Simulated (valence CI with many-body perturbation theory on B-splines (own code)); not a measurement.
Forbidden lines of Cn80+

Method: relativistic CI+MBPT: four valence electrons over a frozen Dirac-Fock core [Ar] 3d10, radial functions for each j: 11 s, 11 p, 10 d, 8 f, 5 g, 2 h, with the one-electron correlation potential Σ1 (screened to all orders), the two-electron term Σ2, the three-electron term Σ3, Breit, model QED; selected single and double excitations, second order for the rest, scaled by the run's own slope (own B-spline code, finite nucleus).

The last digits are not significant, and no measured levels were compared; by estimate large intervals hold to a few tenths of a per cent, small ones and those within an open d or f shell to about a per cent. Among the levels kept, up to 630 cm⁻¹ of a level comes from second order outside the variational space, and about a tenth of that is noise between levels of different J, which matters for small intervals. The start configuration was taken from a lighter ion of the sequence.

Lines 1 to 23 of 23 in falling wavelength, among levels below 3102.9 eV, chosen from the decays that carry over 1 % of a level's rate. Wavelengths and rates use the calculated energies. Electric multipoles are in the length gauge, E1 and E2 with the static RPA response of the core. Weak lines are less certain than strong ones. Lines between different terms over intervals too small for the method are left out, as are lines whose strength nearly cancels.

Levels are named by their leading jj configuration (3d3/2^4 stands for four electrons in 3d with j = 3/2), which in mixed levels can hold well under half, so a name can repeat and another be missing. Letters in brackets count levels of one name in rising energy.

```tsv
λ vac (nm)	Upper	Lower	Type	A (s⁻¹)	Branch %
1.357	(4s 4p1/2 4p3/2 4d5/2) J=4 [a]	(4s 4p1/2^2 4d5/2) J=3	M1	3.56e+09	1.7
1.329	(4s 4p1/2 4p3/2 4d5/2) J=5	(4s 4p1/2^2 4d5/2) J=3	E2	1.16e+09	2.2
1.322	(4s^2 4p3/2 4d5/2) J=4	(4s^2 4p1/2 4d5/2) J=3	M1	3.42e+09	28.4
1.322	(4s^2 4p3/2 4d5/2) J=4	(4s^2 4p1/2 4d5/2) J=3	E2	5.13e+08	4.3
1.318	(4s^2 4p3/2 4d5/2) J=4	(4s^2 4p1/2 4d5/2) J=2	E2	9.48e+08	7.9
1.308	(4s^2 4p1/2 4p3/2) J=1	(4s^2 4p1/2^2) J=0	M1	4.49e+09	100.0
1.299	(4s^2 4p3/2^2) J=2	(4s^2 4p1/2 4p3/2) J=2	M1	3.42e+09	7.6
1.299	(4s^2 4p3/2^2) J=2	(4s^2 4p1/2 4p3/2) J=2	E2	2.31e+09	5.1
1.299	(4s^2 4p1/2 4p3/2) J=2	(4s^2 4p1/2^2) J=0	E2	1.27e+09	100.0
1.290	(4s^2 4p3/2^2) J=2	(4s^2 4p1/2 4p3/2) J=1	M1	3.43e+09	7.6
1.290	(4s^2 4p3/2^2) J=2	(4s^2 4p1/2 4p3/2) J=1	E2	1.04e+09	2.3
1.278	(4s^2 4p3/2^2) J=0	(4s^2 4p1/2 4p3/2) J=2	E2	3.41e+09	16.0
1.269	(4s^2 4p3/2^2) J=0	(4s^2 4p1/2 4p3/2) J=1	M1	7.16e+09	33.5
0.8592	(4s 4p1/2 4d3/2 4d5/2) J=5	(4s^2 4p1/2 4d5/2) J=3	E2	6.72e+09	1.7
0.8533	(4s 4p1/2 4p3/2 4d3/2) J=4	(4s^2 4p1/2 4p3/2) J=2	E2	9.39e+09	4.6
0.8477	(4s 4p1/2^2 4d3/2) J=2	(4s^2 4p1/2^2) J=0	E2	1.10e+10	5.2
0.8464	(4p1/2^2 4d3/2^2) J=2	(4s 4p1/2^2 4d3/2) J=2	E2	2.21e+10	3.9
0.8419	(4p1/2^2 4d3/2^2) J=2	(4s 4p1/2^2 4d3/2) J=1	E2	1.02e+10	1.8
0.8364	(4p1/2^2 4d3/2^2) J=0	(4s 4p1/2^2 4d3/2) J=2	E2	3.36e+10	5.9
0.7498	(4s 4p1/2^2 4d5/2) J=2	(4s^2 4p1/2^2) J=0	E2	3.05e+10	1.3
0.7472	(4s 4p1/2 4d3/2 4d5/2) J=0	(4s^2 4p1/2 4d3/2) J=2	E2	3.58e+10	1.0
0.7077	(4s^2 4p1/2 4f5/2) J=2	(4s^2 4p1/2^2) J=0	E2	3.41e+10	2.2
0.7063	(4s 4p1/2 4p3/2 4f5/2) J=0	(4s 4p1/2^2 4p3/2) J=2	E2	2.83e+10	1.4
```

The calculation behind this took 2.4 min on one thread of Arm Neoverse V2. The host was shared with other jobs.
